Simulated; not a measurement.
Reactions of C7H16, SMILES `CCCC(C)(C)C`.

Isolated molecules relaxed with PBE0-D4/def2-TZVP; ΔE leaves out vibrations. CCSD(T)/CBS adds triple-zeta CCSD(T) − MP2 to the extrapolated MP2 energy (def2 sets, frozen cores). This one scheme is used for every species. DFT in def2-TZVPP. Each species was taken in one conformer, which may not be the lowest.

```tsv
reaction	CCSD(T)/CBS(def2) (kJ/mol)
`CCCC(C)(C)C` + ethane → `CCCC(C)(C)CC` + CH₄	?
`CCCC(C)(C)C` → `CCC(C)C(C)C`	9
`CCCC(C)(C)C` + `CCN` → diethylamine + `CC(C)(C)C`	20
`CCCC(C)(C)C` + propane → `CCCCCC(C)(C)C` + CH₄	-7
```

(1) Fill in the missing values. (Estimate.)

Largest T1 diagnostic: 0.009, for `CCNCC`.

Results:

(1) Computed: `CCCC(C)(C)C` + ethane → `CCCC(C)(C)CC` + CH₄: -6.5 kJ/mol.

Wall times of runs on species here: PBE0-D4/def2-TZVP vibrational analysis (5 runs), 1.7 s to 4 min each. They ran on 2 to 4 threads of Arm Neoverse V2 (where recorded). Some shared hosts; development build.
